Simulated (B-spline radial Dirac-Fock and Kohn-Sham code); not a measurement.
Elastic scattering of 767 eV electrons by neutral moscovium

Method: relativistic (Dirac) partial waves in the static field of the Dirac-Fock atom with Furness-McCarthy exchange, without polarisation or absorption potentials. Computed with a radial B-spline solver.

| θ (°) | dσ/dΩ (a₀²/sr) | Sherman function |
| --- | --- | --- |
| 0 | 222 | 0.000 |
| 10 | 25.7 | -0.008 |
| 20 | 2.96 | 0.027 |
| 30 | 1.76 | 0.081 |
| 40 | 0.479 | -0.011 |
| 50 | 0.177 | -0.317 |
| 60 | 0.626 | 0.071 |
| 70 | 0.491 | 0.221 |
| 80 | 0.0494 | 0.696 |
| 90 | 0.167 | -0.491 |
| 100 | 0.460 | -0.255 |
| 110 | 0.272 | -0.251 |
| 120 | 0.00760 | -0.842 |
| 130 | 0.157 | 0.148 |
| 140 | 0.280 | 0.082 |
| 150 | 0.0567 | 0.129 |
| 160 | 0.120 | -0.083 |
| 170 | 0.814 | -0.017 |
| 180 | 1.28 | 0.000 |

Question: What integrated cross sections go with this distribution?

Answer: The total elastic cross section is 14.4 a₀², the first transport cross section 3.29 a₀² and the second, weighted with (3/2) sin²θ, 4.18 a₀². The mean deflection is ⟨1 − cos θ⟩ = 0.228, and 10 % of the collisions scatter beyond 90°.

On this grid of angles the cross section has minima near 50°, 80°, 120°, 150°, from interference among the few low partial waves with large phase shifts.

Phase shifts modulo π (rad) for κ = −1 to −5: -1.542, -1.090, -0.289, 0.387, 1.044.
